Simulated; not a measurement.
The first iterations of a band of BF2H2N + H2 (8 atoms, charge 0, multiplicity 1).

Level of theory: RKS PBE0-D4/def2-mTZVP.

```
movable images  : 7
climbing image  : yes
spring          : 5.0 eV/Å²
optimiser       : quadratic models (default)
start path      : through a guess of the saddle point
force threshold : 0.03 eV/Å
iteration limit : 60
end points      : relaxed
```

First end point:

```xyz
8
Properties=species:S:1:pos:R:3
B 0.052 -0.438 0.364
N 0.067 -0.541 1.752
H -0.766 -0.696 2.295
H 0.914 -0.485 2.292
F 1.175 -0.246 -0.325
F -1.086 -0.529 -0.321
H -0.370 2.910 0.274
H -0.327 2.580 0.940
```

Last end point:

```xyz
8
Properties=species:S:1:pos:R:3
B 0.037 0.406 0.065
N -0.103 0.297 1.729
H -0.413 -0.642 1.975
H 0.789 0.468 2.185
F 0.997 -0.542 -0.228
F -1.224 0.057 -0.375
H 0.360 1.550 -0.169
H -0.783 0.962 2.088
```

| iteration | highest image above the first end (eV) | largest band force component (eV/Å) |
| --- | --- | --- |
| 1 | 4.066 | 5.843 |
| 2 | 2.928 | 3.051 |
| 3 | 2.269 | 5.711 |
| 4 | 1.965 | 1.546 |

**Question.** Does the band converge within its limit, and where does its top end?

**Answer.** It converged. It ended after 14 iterations with the highest image 1.903 eV above the first end. Neighbouring images differ by up to 1.4 eV, so the band resolves the path poorly. A vibrational analysis at the climbing image gives one clearly imaginary mode, 1534i cm⁻¹: a first-order saddle point. The orbitals stay closed-shell, which can raise the energy where a bond breaks towards radicals; this wasn't checked here.

Run time: 110 s on 2 threads of Intel(R) Xeon(R) Platinum 8488C (Sapphire Rapids), with other jobs on the host, peak memory 0.17 GiB.
